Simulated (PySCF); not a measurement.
**Assignment exercise: C5H8O2**

Atoms are numbered as in `[CH2:1]=[CH:2][C:3](=[O:4])[O:5][CH2:6][CH3:7]` (H(Xn): hydrogen on atom n). Ha(C1) is cis to C3; Hb(C1) is trans to C3.

Calculated, not measured (PySCF 2.14): σ from GIAO-PBE0/pcSseg-1, GFN2-xTB geometry. One averaged value for each set of equivalent atoms, gas phase, one computed conformer, non-relativistic Hamiltonian.

References, each an isolated molecule treated in the same way: ¹³C (σref 186.93), ¹H (σref 31.72) against TMS.

Task: Assign these signals to the numbered atoms. ¹³C{¹H} NMR (computed): δ 172.3, 140.2, 136.7, 63.9, 16.1.

Result: 
172.3 → C3, ester carbonyl carbon: lone-pair donation from the attached heteroatom keeps it upfield of a ketone carbonyl
140.2 → C1, β carbon of a C=C–C=O unit: conjugation with the carbonyl draws π density from the β position
136.7 → C2, α carbon of a C=C–C=O unit: as expected for a trigonal carbon in a double bond
63.9 → C6, sp3 CH2 bonded to O: pulled downfield by the heteroatom
16.1 → C7, methyl carbon: aliphatic region, no heteroatom directly attached

Task: Assign these signals to the numbered atoms. ¹H NMR (300 MHz, computed): δ 6.98 (m, 1H), 6.32 (m, 1H), 6.20 (m, 1H), 4.24 (q, 2H), 1.38 (t, 3H).

Result: 
6.98 → Ha(C1), hydrogen on a β carbon of a C=C–C=O unit: olefinic region
6.32 → H(C2), hydrogen on an α carbon of a C=C–C=O unit: a vinylic proton, deshielded by the sp2 carbon and the C=C anisotropy
6.20 → Hb(C1), hydrogen on a β carbon of a C=C–C=O unit: a vinylic proton, deshielded by the sp2 carbon and the C=C anisotropy
4.24 → H(C6), hydrogen on an sp3 CH2 bonded to O: its carbon carries O, an electronegative neighbour
1.38 → H(C7), hydrogen on a methyl carbon

H(C2) and Hb(C1) lie closer than the usual error of such a calculation, so a measured spectrum could show them in the other order.

Shifts are as computed. Against solution values, carbons near 30 ppm lie about +3 ppm off and those near 130 ppm about +5 ppm. Of 1211 compounds with measured shifts, 218 miss one by over three times the rms of a fit or turn the order of signals round; such compounds aren't used in these exercises. No couplings were computed; multiplicities are counted from neighbouring protons, with m where these are inequivalent, close in shift, in a saturated or five-membered ring or joined by F or P, and br s for small geminal =CH2 splittings.

Time and hardware: the PBE0/pcSseg-1 NMR shielding run behind this (15 atoms in its input) took 14 s of wall time on one thread (processor not recorded).
